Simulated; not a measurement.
The numbers below are computed, except where a source is named.
The dysprosium ion Dy+, 65 electrons, occupied as [Xe] 4f10 6s1. Code: a radial shooting solver on a logarithmic mesh with Libxc functionals. Model: scalar-relativistic Kohn-Sham, LDA (Slater exchange, Perdew-Wang correlation), spin-polarised, spherical densities, finite nucleus; open shells are filled with parallel spins first (spin-orbit coupling, left out, can overturn this in heavy ions); Fermi nuclear charge, rms radius 5.2218 fm.

Normalised radial functions P(r) = r R(r), r in bohr:

r	5s down	5p up
0.004117	0.1245	0.0115
0.004793	0.1347	0.0148
0.00558	0.1443	0.0191
0.006496	0.1525	0.0244
0.007623	0.1590	0.0316
0.008874	0.1621	0.0401
0.01033	0.1609	0.0506
0.01203	0.1543	0.0633
0.014	0.1408	0.0786
0.0163	0.1192	0.0964
0.01913	0.0866	0.1179
0.02227	0.0456	0.1403
0.02592	-0.0046	0.1636
0.03018	-0.0620	0.1861
0.03513	-0.1228	0.2051
0.04123	-0.1839	0.2175
0.048	-0.2304	0.2175
0.05588	-0.2554	0.2010
0.06505	-0.2489	0.1638
0.07573	-0.2027	0.1032
0.08816	-0.1143	0.0204
0.1035	0.0170	-0.0839
0.1204	0.1589	-0.1853
0.1402	0.2868	-0.2693
0.1632	0.3640	-0.3126
0.19	0.3566	-0.2943
0.2212	0.2469	-0.2031
0.2596	0.0331	-0.0360
0.3022	-0.2156	0.1597
0.3518	-0.4346	0.3422
0.4096	-0.5455	0.4555
0.4768	-0.4940	0.4548
0.5596	-0.2583	0.3130
0.6514	0.0881	0.0656
0.7584	0.4674	-0.2403
0.8829	0.7888	-0.5401
1.028	0.9849	-0.7746
1.197	1.0296	-0.9050
1.404	0.9315	-0.9187
1.635	0.7490	-0.8316
1.903	0.5368	-0.6813
2.215	0.3420	-0.5068
2.579	0.1923	-0.3417
3.002	0.0944	-0.2075
3.523	0.0379	-0.1083
4.102	0.0134	-0.0510
4.775	0.0039	-0.0206
5.559	0.0009	-0.0070
6.472	0.0002	-0.0019
7.534	0.0000	-0.0004
8.841	0.0000	-0.0001
10.29	0.0000	0.0000
11.98	0.0000	0.0000

5s down: eigenvalue -54.620 eV, 4 radial nodes at r = 0.0256, 0.102, 0.265, 0.629 bohr, <r> = 1.31 bohr, 90 % of the charge inside 1.89 bohr. 5p up: eigenvalue -32.562 eV, 3 radial nodes at r = 0.0911, 0.267, 0.674 bohr, <r> = 1.54 bohr, 90 % of the charge inside 2.27 bohr.

Cost: the run behind this took 0.39 s of wall time on one thread (processor not recorded).
